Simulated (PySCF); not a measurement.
PySCF was given this input:
```python
from pyscf import gto, scf, dft

mol = gto.M(
    atom='''
Si   -1.70101792    0.20606523   -0.02216430
Ge    0.81377401   -0.09832460    0.01055288
H    -2.07791822   -0.81651930   -1.00525857
H    -1.79247615    1.60745529   -0.45097205
H    -2.02047103   -0.08304064    1.38091505
H     1.69192365   -1.32782332    0.38792457
H     1.97242415    0.88140175   -0.34000111
''',
    basis='3-21g',
    charge=1,
    verbose=4,
)

mf = dft.RKS(mol)
mf.xc = 'b3lyp'
mf.kernel()
```

### Question
What does this run give for the nuclear repulsion energy, total energy, HOMO-LUMO gap, HOMO energy, Mulliken (on the basis functions themselves) charges in atom order, number of basis functions?

### Answer

```yaml
nuclear_repulsion_energy: 152.1700 Eh
total_energy: -2357.6155 Eh
HOMO-LUMO gap: 5.02 eV
HOMO energy: -14.33 eV
Mulliken (on the basis functions themselves) charges in atom order: Si1 0.37, Ge2 0.68, H3 -0.01, H4 -0.01, H5 -0.01, H6 -0.01, H7 -0.01
number_of_basis_functions: 45
```
